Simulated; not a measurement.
Two structures of CH7BFNSi, closed shell, reached by relaxing down either side of one saddle point (PBE0-D4/def2-TZVP). Energies are electronic, without zero-point energy. Program: an electronic-structure code. Basis: def2-TZVPP and def2-QZVPP. Cores are frozen in the correlated methods. Extrapolation: Hartree–Fock as exp(−7.88 √X), correlation as X^−2.97. First:

B1  (0.394, 0.110, 0.479)
Si2  (1.413, 1.762, -0.110)
N3  (-0.592, -0.468, -0.314)
C4  (-1.377, -1.641, 0.005)
H5  (-0.798, -0.047, -1.205)
F6  (0.669, -0.455, 1.669)
H7  (0.946, 2.211, -1.454)
H8  (1.217, 2.892, 0.841)
H9  (2.876, 1.498, -0.201)
H10  (-2.445, -1.407, 0.040)
H11  (-1.223, -2.435, -0.731)
H12  (-1.078, -2.018, 0.981)
(Å)

Second:

```tsv
atom	x (Å)	y (Å)	z (Å)
B1	0.8742	-0.4412	1.7554
Si2	1.2859	0.9061	0.4586
N3	0.0924	-0.3896	0.6193
C4	-1.0289	-1.0486	0.0001
H5	-0.4197	1.1192	-2.6786
F6	0.9079	-1.1950	2.8402
H7	-0.7098	1.6645	-2.2592
H8	0.7361	2.2892	0.4385
H9	2.2450	0.7626	-0.6704
H10	-1.8485	-0.3438	-0.1612
H11	-0.7446	-1.4593	-0.9721
H12	-1.3903	-1.8640	0.6294
```

Q: Which bonds change from the first to the second?

A: CH₇BFNSi ([CH3][NH][B]([F])[SiH3]) → CH₅BFNSi ([CH3][N]1[SiH2][B]1[F]) + H₂; bonds formed: Si2–N3, H5–H7; bonds broken: Si2–H7, N3–H5.

Q: Give the saddle point's structure and its height above each. (To be estimated.)

A: By the calculation: 82.32 kcal/mol above the first and 42.91 kcal/mol above the second (CCSD(T) at an estimated basis limit (MP2 extrapolated from triple and quadruple zeta, plus CCSD(T) − MP2 in triple zeta)).
```
12
angstrom
B 0.3731 -0.0111 1.2387
Si 1.2470 1.2923 0.0625
N -0.2256 -0.4150 0.0877
C -1.1212 -1.5150 -0.1774
H -0.2147 1.0636 -0.9303
F 0.3606 -0.4138 2.5131
H 0.0124 1.8234 -1.1768
H 1.4365 2.7826 0.1221
H 2.2341 0.8396 -0.9484
H -2.0434 -1.1601 -0.6505
H -0.6591 -2.2256 -0.8710
H -1.4000 -2.0608 0.7301
```

The search had been set up for a 1,2-elimination (forming Si2–H5, breaking B1–Si2, N3–H5); from that guess it ended on this step instead.

The T1 diagnostic stays at or below 0.015.

Labels in which every atom is bracketed show which atoms are joined, not bond orders.

For scale, one of the runs: CCSD(T)/def2-TZVPP, 264 basis functions, launched by `dft run in.yaml --threads 8 --pin off --events-out ev --progress --plain --max-ram 19148MiB`. Hardware: 8 CPU threads of an Intel Xeon Platinum 8259CL, shared host. Wall time 96 s; peak host memory 6.6 GiB.
